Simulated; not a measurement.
Reactions of F₃In, SMILES `[F][In]([F])[F]`.

Gas-phase electronic energies from the program, PBE0-D4/def2-TZVP geometries. CCSD(T)/CBS adds triple-zeta CCSD(T) − MP2 to the extrapolated MP2 energy (def2 sets, frozen cores). This one scheme is used for every species, atoms too. Functionals use def2-TZVPP. Open shells (•) are unrestricted, without spin–orbit coupling. Spin–orbit coupling would lower the free atoms: a little for F; strongly for In. Elements past krypton have def2 core potentials. For Br, I, In, K outer-core shells are correlated without core-valence functions, so the limit isn't a true one: a few kJ/mol of doubt a bond, and 10 to 20 or more in all where bonds break to atoms. Scalar relativity is left out up to krypton. Each species was taken in one conformer, which may not be the lowest.

```
                                                         reaction  CCSD(T)/CBS(def2) (eV)
               `[F][In]([F])[F]` + H₂S → `[F][In]([F])[SH]` + H–F                   -0.61
             `[F][In]([F])[F]` + CH₃SH → `C[S][In]([F])[F]` + H–F                   -0.59
           `[F][In]([F])[F]` + CH₃NH₂ → `C[NH][In]([F])[F]` + H–F                       ?
                                   `[F][In]([F])[F]` → 3 F• + In•                       ?
                 `[F][In]([F])[F]` + HI → `[F][In]([F])[I]` + H–F                   -1.15
 `[F][In]([F])[F]` + `FBN[SiH3]` → `[F][InH][F]` + `FB(F)N[SiH3]`                   -1.20
    `[F][In]([F])[F]` + `O[SiH3]` → `[F][In]([F])[O][SiH3]` + H–F                   -0.01
               `[F][In]([F])[F]` + HBr → `[F][In]([F])[Br]` + H–F                   -0.95
`[F][In]([F])[F]` + `CCC(=N)N` → `C[CH2][In]([F])[F]` + `N=C(N)F`                    0.51
    `[F][In]([F])[F]` + `[SH][K]` → `[F][In]([F])[SH]` + `[F][K]`                       ?
```

(1) Fill in the missing values. (An estimate is asked.)

Largest T1 diagnostic: 0.018, for `[F][In]([F])[F]`.

## Answers

(1) Computed: `[F][In]([F])[F]` + CH₃NH₂ → `C[NH][In]([F])[F]` + H–F: +0.21 eV; `[F][In]([F])[F]` → 3 F• + In•: +12.88 eV; `[F][In]([F])[F]` + `[SH][K]` → `[F][In]([F])[SH]` + `[F][K]`: -0.69 eV.

Wall-clock times of runs on species here (2 to 13 atoms): PBE0-D4/def2-TZVPP single point (22 runs), 0.15 to 3.4 s each; CCSD(T)/def2-TZVPP single point (22 runs), 0.25 s to 4.4 min each; PBE0-D4/def2-TZVP relaxation (22 runs), 0.6 to 65 s each; PBE0-D4/def2-TZVP vibrational analysis (21 runs), 1.2 s to 2.6 min each. They ran on 2 to 4 threads of various AMD EPYC, Arm Neoverse and Intel Xeon processors (where recorded). Some hosts were shared with other jobs. The program was a development build.
